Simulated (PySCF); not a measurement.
Isomers of C5H9NS. Computed with PySCF 2.14.0, density-fitted response routines, TDDFT CAM-B3LYP/def2-SVPD, vertical, gas phase, core orbitals frozen in the response. Geometries: GFN2-xTB; one conformer of each isolated species. Triplets are in the Tamm–Dancoff approximation.

A. `CC(=S)C1CNC1`
B. `CCSCCC#N`
C. `C=CC(=S)N(C)C`

Lowest singlet levels (six at most, fewer where fewer were computed) with oscillator strengths:

1. 5.50 eV (f 0.000); 6.33 eV (f 0.033); 6.50 eV (f 0.008); 6.94 eV (f 0.025); 7.19 eV (f 0.008); 7.41 eV (f 0.023); T1 5.08 eV
2. 2.54 eV (f 0.000); 4.87 eV (f 0.002); 5.57 eV (f 0.317); 6.05 eV (f 0.062); 6.22 eV (f 0.002); 6.22 eV (f 0.001); T1 2.10 eV
3. 2.86 eV (f 0.001); 4.16 eV (f 0.123); 5.66 eV (f 0.008); 5.82 eV (f 0.268); 5.97 eV (f 0.035); 6.03 eV (f 0.048); T1 2.50 eV

Problem. Match each spectrum to its molecule.

Solution. 1 = B, 2 = A, 3 = C.
- A: S1 at 2.54 eV, HOMO→LUMO (99%); S1 has the pattern of n→π* at C=S; HOMO -7.55 and LUMO -0.78 eV.
- B: S1 at 5.50 eV, HOMO→LUMO (58%), HOMO→LUMO+1 (21%); Löwdin shares by element: HOMO sulfur 70%, carbon 17% or more; LUMO sulfur 34%, carbon 23% or more, hydrogen 8% or more (atoms not listed hold the other 36%); HOMO -8.17 and LUMO 0.85 eV.
- C: S1 at 2.86 eV, HOMO→LUMO (94%); Löwdin shares by element: HOMO sulfur 72%, carbon 14% or more; LUMO carbon 57% or more, sulfur 18% (atoms not listed hold the other 25%); HOMO -7.09 and LUMO -0.57 eV.

Timing: 3 timed runs behind this (TDDFT CAM-B3LYP/def2-SVPD; inputs of 16 atoms) took 45 s to 2 min of wall time each, on one thread of various Arm Neoverse and Intel Xeon processors. The hosts were shared with other jobs.
